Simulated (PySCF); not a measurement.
## Optical rotation: `CO[C@@H]1C[C@@H](C)[S@@]1=O`, C5H10O2S

Molfile (atoms numbered from 1):
```
C5H10O2S
     RDKit          3D

 18 18  0  0  0  0  0  0  0  0999 V2000
    2.8856   -0.2170   -0.3945 C   0  0  0  0  0  0  0  0  0  0  0  0
    1.6226   -0.7891   -0.1256 O   0  0  0  0  0  0  0  0  0  0  0  0
    0.7735    0.0168    0.5992 C   0  0  2  0  0  0  0  0  0  0  0  0
   -0.5677   -0.6662    0.8460 C   0  0  0  0  0  0  0  0  0  0  0  0
   -1.3050   -0.0813   -0.3568 C   0  0  1  0  0  0  0  0  0  0  0  0
   -2.7460    0.3238   -0.1660 C   0  0  0  0  0  0  0  0  0  0  0  0
   -0.0887    1.3413   -0.4860 S   0  0  0  0  0  4  0  0  0  0  0  0
    0.4985    1.3646   -1.8243 O   0  0  0  0  0  0  0  0  0  0  0  0
    3.3935    0.0580    0.5378 H   0  0  0  0  0  0  0  0  0  0  0  0
    2.7915    0.6656   -1.0305 H   0  0  0  0  0  0  0  0  0  0  0  0
    3.4590   -0.9820   -0.9131 H   0  0  0  0  0  0  0  0  0  0  0  0
    1.2645    0.4654    1.4727 H   0  0  0  0  0  0  0  0  0  0  0  0
   -1.0091   -0.3310    1.7837 H   0  0  0  0  0  0  0  0  0  0  0  0
   -0.4912   -1.7531    0.8515 H   0  0  0  0  0  0  0  0  0  0  0  0
   -1.1617   -0.6857   -1.2519 H   0  0  0  0  0  0  0  0  0  0  0  0
   -2.8479    0.9735    0.7011 H   0  0  0  0  0  0  0  0  0  0  0  0
   -3.1081    0.8570   -1.0423 H   0  0  0  0  0  0  0  0  0  0  0  0
   -3.3719   -0.5544   -0.0143 H   0  0  0  0  0  0  0  0  0  0  0  0
  1  2  1  0
  2  3  1  0
  3  4  1  0
  4  5  1  0
  5  6  1  0
  7  5  1  6
  7  8  2  0
  7  3  1  0
  1  9  1  0
  1 10  1  0
  1 11  1  0
  3 12  1  1
  4 13  1  0
  4 14  1  0
  5 15  1  6
  6 16  1  0
  6 17  1  0
  6 18  1  0
M  END
```

The calculation used TDDFT CAM-B3LYP/def2-SVPD circular dichroism and optical rotation, one conformer, gas phase (PySCF 2.14.0). Geometry: GFN2-xTB.

The molecule is flexible and this is one conformer; a measurement averages over conformers.

Stereocentres: C3 S, C5 R, S7 S.

Problem. What is the specific rotation at 633, 589.3, 546, 436, 405, 365, 355 nm?

Solution. [α] in deg dm⁻¹ (g/mL)⁻¹:
```tsv
λ (nm)	origin-invariant length gauge	modified velocity gauge	length gauge (centre of mass)	isotropic polarisability (au)
633	+418.6	+440.5	+420.1	89.7
589.3	+492.8	+518.8	+494.5	90.0
546	+588.7	+620.2	+590.8	90.5
436	+1026.2	+1084.5	+1029.7	92.3
405	+1248.8	+1322.0	+1252.9	93.2
365	+1675.2	+1779.9	+1680.6	94.7
355	+1819.4	+1935.8	+1825.1	95.2
```

Problem. And for the mirror image at 589.3 nm?

Solution. -492.8 deg dm⁻¹ (g/mL)⁻¹ (origin-invariant length gauge): the same size and the opposite sign.

Problem. What is the molar rotation [Φ] = [α]·M/100 of the geometry above at 589.3 nm?

Solution. With M = 134.19 g/mol, +661.2 deg cm² dmol⁻¹ (origin-invariant length gauge).

The first excitation lies at 5.16 eV (240 nm) with R = -18.4 × 10⁻⁴⁰ esu² cm² (velocity form).

Cost: the PySCF run behind this (18 atoms in its input) needed 2.1 min of wall time on one thread of Intel Xeon Platinum 8259CL, with a peak memory of 1.1 GiB. The host was shared, so the time is rough.
